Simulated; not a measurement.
A set of 12 reactions (ligand exchange), with CCSD(T)/CBS values in kJ/mol:

```json
{"reaction": "`CCN([SiH3])P` + `[OH][SbH2]` → `P[O][SbH2]` + `CCN[SiH3]`", "ΔE": "-0.3"}
{"reaction": "`C=[CH][AlH][SiH2]Cl` + NH₃ → `C=[CH][AlH][NH2]` + `[SiH3]Cl`", "ΔE": "-90.4"}
{"reaction": "`NC(F)([SiH3])S` + `[OH][Mg][F]` → `[F][Mg][O][SiH3]` + `NC(F)S`", "ΔE": "-133.7"}
{"reaction": "`N[SiH2][SiH](F)[SiH3]` + `N[Si](O)(O)O` → `N[SiH2]O[Si](N)(O)O` + `F[SiH2][SiH3]`", "ΔE": "-139.0"}
{"reaction": "`BCC1CO1` + `S[CH2][GeH3]` → `BS[CH2][GeH3]` + `CC1CO1`", "ΔE": "-109.4"}
{"reaction": "`S[SiH](Cl)CCl` + NH₃ → `N[SiH](S)CCl` + HCl", "ΔE": "39.6"}
{"reaction": "`[SiH3][O][Zn][Cl]` + H–F → `[F][Zn][Cl]` + `O[SiH3]`", "ΔE": "-4.7"}
{"reaction": "`BC#CBO` + `[SiH3]N[SiH3]` → `OBN([SiH3])[SiH3]` + `BC#C`", "ΔE": "-58.5"}
{"reaction": "`F[SiH3]` + `NCF` → `FCN[SiH3]` + H–F", "ΔE": "85.7"}
{"reaction": "`Cl[SiH2][S][GeH3]` + NH₃ → `N[SiH2][S][GeH3]` + HCl", "ΔE": "41.9"}
{"reaction": "`[CH3][Al]([AlH2])[SiH3]` + `C/N=C/[SeH]` → `C/N=C\\[Se][AlH2]` + `[CH3][AlH][SiH3]`", "ΔE": "-120.8"}
{"reaction": "`N[Si@H](F)O[Si@@H](N)O` + `N[SiH](N)F` → `N[Si@H](O)N[Si@@H](N)F` + `N[SiH](O)F`", "ΔE": "52.3"}
```

Computed with an electronic-structure code on PBE0-D4/def2-TZVP structures; ΔE is electronic, products minus reactants. CBS: MP2 limit from def2 TZ/QZ plus the TZ coupled-cluster correction, frozen cores. This one scheme is used for every species. Double bonds are as drawn, so ΔE can hold a change between cis and trans. Functionals use def2-TZVPP. B3LYP here is the variant with VWN-RPA as its local correlation; programs differ in this. Elements past krypton have def2 core potentials. For Ge, Mg, Sb, Se outer-core shells are correlated without core-valence functions, which leaves a few kJ/mol of doubt a bond. Scalar relativity is left out up to krypton. Each species was taken in one conformer, which may not be the lowest.

(1) Give the mean, mean absolute and largest difference (level minus CCSD(T)/CBS, kJ/mol) for: PBE-D4, PBE0-D4, B3LYP-D4, ωB97M-V, B2PLYP, PBE, r2SCAN, HF/def2-TZVPP, SCS-MP2/def2-TZVPP, CCSD(T)/def2-TZVPP, HF/def2-QZVPP, SCS-MP2/def2-QZVPP, MP2/CBS(def2), CCSD/CBS(def2). (Estimate.)

The largest T1 diagnostic in the set is 0.016, for `BC#CBO` (customary mark 0.02).

CCSD(T)/CBS is a level of theory with its own doubt, and the functionals carry their triple-zeta basis error, so these figures describe this set and don't rank the functionals.

## Answers

(1) Computed: 
```tsv
level	mean	mean absolute	largest
PBE-D4	5.4	10.4	25.7
PBE0-D4	4.1	6.7	16.9
B3LYP-D4	0.6	2.9	9.0
ωB97M-V	-0.8	2.9	-5.8
B2PLYP	-0.5	4.4	9.1
PBE	5.8	10.8	28.8
r2SCAN	1.0	4.2	11.8
HF/def2-TZVPP	-1.8	14.2	-33.5
SCS-MP2/def2-TZVPP	-2.1	3.8	-10.7
CCSD(T)/def2-TZVPP	-0.4	2.4	6.3
HF/def2-QZVPP	-2.3	15.5	-36.4
SCS-MP2/def2-QZVPP	-2.1	3.9	-10.9
MP2/CBS(def2)	-1.8	4.2	-13.8
CCSD/CBS(def2)	0.0	2.5	-4.9
```

Wall times of runs on species here (2 to 15 atoms): PBE-D4/def2-TZVPP single point (44 runs), 0.2 to 13 s each on 2 to 4 threads, plus one NVIDIA H100 GPU for 4 of the runs; B3LYP-D4/def2-TZVPP single point (44 runs), 0.25 to 15 s each on 2 to 4 threads, plus one NVIDIA H100 GPU for 4 of the runs; wB97M-V/def2-TZVPP single point (44 runs), 0.55 to 29 s each on 2 to 4 threads, plus one NVIDIA H100 GPU for 4 of the runs; CCSD(T)/def2-QZVPP single point (8 runs), 0.75 to 24 s each on 2 threads, plus one NVIDIA H100 GPU for 2 of the runs; PBE0-D4/def2-TZVP relaxation (44 runs), 0.65 s to 3.9 min each on 2 to 4 threads, plus one NVIDIA H100 GPU for 4 of the runs; PBE0-D4/def2-TZVP vibrational analysis (30 runs), 1.2 s to 6.4 min each on 2 to 4 threads. They ran on various AMD EPYC and Arm Neoverse processors (where recorded). Some hosts and some GPUs were shared, and the program was a development build.
